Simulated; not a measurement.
The numbers below are computed, except where a source is named.
Ta1.75+, 71.25 electrons, occupied as [Xe] 4f14 5d(up 2, down 1.25) (fractional occupations, a model configuration). Level of theory: scalar-relativistic Kohn-Sham, PBE, spin-polarised, spherical densities, finite nucleus; Fermi nuclear charge, rms radius 5.3507 fm (a radial shooting solver on a logarithmic mesh with Libxc functionals).

Local quantities along the radius. ELF = 1/(1 + alpha^2) is the electron localisation function; alpha = (tau - tau_W)/tau_unif compares the Pauli kinetic energy density with that of the uniform gas (summed over spins); s = |grad rho|/(2 (3 pi^2)^(1/3) rho^(4/3)) is the reduced gradient; 4 pi r^2 rho is in e/bohr. tau is taken from the large components.

r (bohr),ELF,alpha,s,4 pi r^2 rho
0.001436,0.999,0.02533,0.7423,12.54
0.001916,0.999,0.02805,0.6678,19.04
0.002576,0.999,0.03260,0.6165,28.50
0.003463,0.998,0.04017,0.5875,41.28
0.004619,0.997,0.05280,0.5789,56.70
0.00621,0.994,0.07666,0.5902,74.14
0.008349,0.985,0.1249,0.6225,89.78
0.01114,0.950,0.2285,0.6718,98.68
0.01497,0.813,0.4793,0.7213,98.07
0.02013,0.501,0.9972,0.6942,90.84
0.02685,0.331,1.423,0.4990,89.21
0.03609,0.469,1.064,0.2981,104.7
0.04853,0.706,0.6451,0.3120,128.5
0.06472,0.710,0.6385,0.4330,131.2
0.08702,0.433,1.144,0.4685,109.4
0.117,0.395,1.238,0.2478,105.7
0.156,0.683,0.6814,0.2637,121.8
0.2098,0.638,0.7533,0.4847,98.74
0.2821,0.262,1.677,0.3903,62.65
0.3762,0.562,0.8827,0.1645,69.97
0.5058,0.704,0.6486,0.3744,66.38
0.68,0.458,1.088,0.5772,36.52
0.907,0.357,1.342,0.5151,19.79
1.219,0.571,0.8666,0.5660,12.73
1.639,0.500,0.9991,0.8693,6.272
2.187,0.209,1.948,1.271,2.304
2.94,0.066,3.776,1.856,0.7032
3.953,0.017,7.663,3.377,0.1637
5.272,0.002,23.70,8.147,0.02159
7.088,0.000,152.2,28.52,0.0009879

On this mesh the ELF has minima near r = 0.027, 0.10, 0.28, 0.79 bohr, which separate the shells, and maxima near 0.056 (0.74), 0.18 (0.72), 0.51 (0.70), 1.4 (0.59).

Timing: the calculation behind this took 0.28 s of wall time on one thread of Arm Neoverse V2. The host was shared, so the time is rough.
